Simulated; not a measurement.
The meitnerium anion Mt- inside a hard spherical wall (all orbitals vanish at R), configuration held at [Rn] 5f14 6d8 7s2 and not refilled when levels cross. All-electron calculation, scalar-relativistic Kohn-Sham, PBE, spin-polarised, spherical densities, finite nucleus; open shells are filled with parallel spins first (spin-orbit coupling, left out, can overturn this in heavy ions); Fermi nuclear charge, rms radius 6.02 fm (estimated from 0.836 A^(1/3) + 0.57 fm). Program: a radial shooting solver on a logarithmic mesh with Libxc functionals. Eigenvalues in eV for spin up, with the zero of energy where the potential of the charges vanishes at infinity; a dash marks a level that is unbound or too diffuse for the functional's potential to be trusted. A positive occupied level is held by the wall or, in an anion where self-interaction has pushed it up, behind a barrier. The pressure on the wall is -dE/dV.

R (bohr) = 15: E (hartree) -43589.4167; kinetic (hartree) 56377.791; e(6p) -42.927; e(5f) -41.949; e(7s) -1.590; e(6d) 1.153; e(7p, empty) 3.123; e(7d, empty) 4.076; pressure (GPa) 0.00108
R (bohr) = 10: E (hartree) -43589.4144; kinetic (hartree) 56377.798; e(6p) -42.665; e(5f) -41.689; e(7s) -1.394; e(6d) 1.387; e(7p, empty) 4.174; e(7d, empty) 6.956; pressure (GPa) 0.0384
R (bohr) = 7: E (hartree) -43589.3897; kinetic (hartree) 56377.941; e(6p) -41.648; e(5f) -40.656; e(7s) -0.615; e(6d) 2.285; e(7p, empty) 6.194; e(7d, empty) 12.483; pressure (GPa) 1.22
R (bohr) = 6: E (hartree) -43589.3431; kinetic (hartree) 56378.199; e(6p) -40.493; e(5f) -39.463; e(7s) 0.322; e(6d) 3.297; e(7p, empty) 8.062; e(7d, empty) 16.858; pressure (GPa) 5.06
R (bohr) = 3.5: E (hartree) -43587.7916; kinetic (hartree) 56384.982; e(6p) -27.024; e(5f) -24.604; e(7s) 15.768; e(6d) 16.340; e(7p, empty) 33.634; e(7d, empty) 61.330; pressure (GPa) 459
R (bohr) = 3: E (hartree) -43585.8621; kinetic (hartree) 56392.832; e(6p) -18.566; e(5f) -14.740; e(7s) 29.934; e(6d) 26.112; e(7p, empty) 55.488; e(7d, empty) 92.921; pressure (GPa) 1540
R (bohr) = 2.5: E (hartree) -43580.6867; kinetic (hartree) 56413.651; e(6p) -3.103; e(5f) 3.049; e(7s) 62.042; e(6d) 45.881; e(7p, empty) 101.80; e(7d, empty) 154.03; pressure (GPa) 6360
R (bohr) = 2: E (hartree) -43563.8411; kinetic (hartree) 56479.249; e(6p) 32.711; e(5f) 39.754; e(7s) 147.14; e(6d) 94.021; e(7p, empty) 213.63; e(7d, empty) 290.04; pressure (GPa) 35500
R (bohr) = 1.5: E (hartree) -43491.9210; kinetic (hartree) 56738.890; e(6p) 151.00; e(5f) 133.13; e(7s) 420.63; e(6d) 249.37; e(7p, empty) 542.77; e(7d, empty) 661.90; pressure (GPa) 306000

Timing: 9 timed runs behind this needed 0.42 to 0.55 s of wall time each (median 0.44 s), on one thread (processor not recorded).
